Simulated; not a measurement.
C₂H₆INSi (`C[SiH](I)C=N`), relaxed with RKS PBE-D4/def2-SVP from a rough embedded geometry. The force threshold is 0.03 eV/Å; the program also tests the step.

The species carries charge 0 and has multiplicity 1. I takes the def2 core potential.

Start:

```xyz
11

C    -0.157    1.530    0.418
Si   -0.699    0.021   -0.393
I    -0.769    0.397   -2.843
C     0.375   -1.462   -0.006
N     1.383   -1.372    0.829
H     0.861    1.885    0.074
H    -0.128    1.480    1.509
H    -0.837    2.422    0.203
H    -2.129   -0.281    0.022
H     0.226   -2.364   -0.652
H     1.873   -2.257    0.838
```

(1) By how much does the energy fall, and how many steps does the optimiser take? (Estimate.)

(2) Which bonds change most? (An estimate is asked.)

(3) Give the relaxed structure. (An estimate is asked.)

## Answers

(1) The program gave: 0.23 eV, in 8 steps.

(2) The calculation gave: C1–Si2 from 1.797 to 1.873 Å; C1–H8 from 1.143 to 1.107 Å; Si2–C4 from 1.872 to 1.903 Å; N5–H11 from 1.012 to 1.039 Å.

(3) Computed: 
```xyz
11

C    -0.130    1.569    0.453
Si   -0.765    0.035   -0.413
I    -0.768    0.337   -2.880
C     0.378   -1.447   -0.065
N     1.347   -1.258    0.758
H     0.904    1.785    0.120
H    -0.105    1.381    1.545
H    -0.772    2.446    0.244
H    -2.183   -0.308   -0.041
H     0.184   -2.416   -0.592
H     1.910   -2.124    0.871
```
